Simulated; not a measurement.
Results of a calculation; reference values are marked as such.
Valence configurations of Np+ (all share [Rn]). Code: a radial shooting solver on a logarithmic mesh with Libxc functionals. Model: scalar-relativistic Kohn-Sham, PBEsol, spin-unpolarised, spherical densities, point nucleus. Energies are relative to 5f4 6d1 7s1; eigenvalues in eV.

[
 {"valence": "5f4 6d1 7s1", "E (eV)": "0.000", "e(5f)": "-10.453", "e(6d)": "-7.929", "e(7p)": "-", "e(7s)": "-9.479"},
 {"valence": "5f3.5 6d1.5 7s1", "E (eV)": "1.566", "e(5f)": "-12.105", "e(6d)": "-8.454", "e(7p)": "-", "e(7s)": "-9.777"},
 {"valence": "5f4 6d1 7s0.5 7p0.5", "E (eV)": "2.076", "e(5f)": "-11.149", "e(6d)": "-8.466", "e(7p)": "-5.739", "e(7s)": "-9.904"},
 {"valence": "5f4.5 6d0.5 7s1", "E (eV)": "-1.020", "e(5f)": "-8.882", "e(6d)": "-7.405", "e(7p)": "-", "e(7s)": "-9.160"},
 {"valence": "5f4 6d2", "E (eV)": "1.642", "e(5f)": "-9.230", "e(6d)": "-7.113", "e(7p)": "-", "e(7s)": "-"},
 {"valence": "5f4 7s2", "E (eV)": "-1.441", "e(5f)": "-11.779", "e(6d)": "-", "e(7p)": "-", "e(7s)": "-10.127"},
 {"valence": "5f4 6d1 7p1", "E (eV)": "4.162", "e(5f)": "-11.830", "e(6d)": "-8.976", "e(7p)": "-6.110", "e(7s)": "-"},
 {"valence": "5f2 6d3 7s1", "E (eV)": "9.889", "e(5f)": "-17.407", "e(6d)": "-9.993", "e(7p)": "-", "e(7s)": "-10.548"},
 {"valence": "5f5 7s1", "E (eV)": "-1.538", "e(5f)": "-7.413", "e(6d)": "-", "e(7p)": "-", "e(7s)": "-8.826"},
 {"valence": "5f3 6d1 7s1 7p1", "E (eV)": "7.497", "e(5f)": "-16.655", "e(6d)": "-10.964", "e(7p)": "-6.748", "e(7s)": "-11.525"}
]

NIST lists [Rn] 5f4 6d1 7s1 as the ground configuration; this level of theory puts 5f5 7s1 lower, by 1.538 eV. The energies are those of spherical spin-averaged densities, not of single terms.

Time and hardware: 10 timed runs behind this took 0.22 to 0.25 s of wall time each (median 0.23 s), on one thread (processor not recorded).
